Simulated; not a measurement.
`CBOC=[Se]` + NH₃ → `CBN` + `OC=[Se]`  (ligand exchange at a B–O bond)

Program: an electronic-structure code. Geometries: PBE0-D4/def2-TZVP. ΔE: electronic, gas phase. CCSD(T)/CBS is the MP2 limit (def2-TZVPP, def2-QZVPP) plus CCSD(T) − MP2 in def2-TZVPP, frozen cores. This one scheme is used for every species. Functionals use def2-TZVPP. B3LYP here is the variant with VWN-RPA as its local correlation; programs differ in this. For Se outer-core shells are correlated without core-valence functions, which leaves a few kJ/mol of doubt a bond. Scalar relativity is left out up to krypton. One conformer a species, not always the lowest.

`CBOC=[Se]`:

```xyz
10

C     0.754   -0.246   -1.111
B    -0.138   -0.976   -0.075
O    -0.570   -0.419    1.116
C    -0.704    0.847    1.476
Se   -1.285    2.179    0.488
H     0.147   -0.039   -2.001
H     1.178    0.702   -0.779
H     1.554   -0.913   -1.446
H    -0.471   -2.118   -0.195
H    -0.465    0.983    2.530
```

NH₃:

```xyz
4

N     0.012    0.080    0.270
H     0.037    0.874   -0.357
H     0.788   -0.521    0.019
H    -0.838   -0.432    0.068
```

`CBN`:

```xyz
9

C     0.798    0.097    0.859
B    -0.100   -0.508   -0.276
N    -1.027    0.263   -0.971
H     1.859   -0.036    0.617
H     0.642   -0.445    1.798
H     0.627    1.160    1.050
H    -0.014   -1.667   -0.584
H    -1.611   -0.105   -1.702
H    -1.175    1.242   -0.790
```

`OC=[Se]`:

Z-matrix (Å, degrees):
```
C
O 1 1.326
Se 1 1.753 2 123.9
H 1 1.092 2 114.6 3 180.0
H 2 0.965 1 110.3 3 -180.0
```

```tsv
level	ΔE (eV)
B3LYP	-0.23
SCS-MP2/def2-TZVPP	-0.14
```

(1) What does CCSD(T)/CBS give? (An estimate is asked.)

Largest T1 diagnostic among the species: 0.017.

Results:

(1) Computed: -0.12 eV. The listed levels differ from it by -0.11, -0.02 eV.

The D4 term adds +0.08 eV with B3LYP and +0.04 eV with PBE0; it sums over pairs of atoms, weighted by their polarisabilities, and B3LYP, whose exchange is more repulsive, gets the larger term.

CCSD(T)/CBS has its own doubt, a few kJ/mol and more with outer-core shells, so smaller differences from it don't rank the levels.

Wall times of runs on species here (4 to 10 atoms): PBE0-D4/def2-TZVPP single point (4 runs), 0.46 to 3.2 s each on 2 to 4 threads; CCSD(T)/def2-QZVPP single point, 10 s on 2 threads; MP2/def2-QZVPP single point (3 runs), 9 to 29 s each on 2 to 4 threads; PBE0-D4/def2-TZVP relaxation (4 runs), 2.4 to 34 s each on 2 to 4 threads; CCSD(T)/def2-TZVPP single point (4 runs), 1.6 s to 2.2 min each on 2 to 4 threads; PBE0-D4/def2-TZVP vibrational analysis (3 runs), 7.5 to 65 s each on 2 threads. They ran on various AMD EPYC, Arm Neoverse and Intel Xeon processors (where recorded). Some hosts were shared, so the times are rough. The program was a development build.
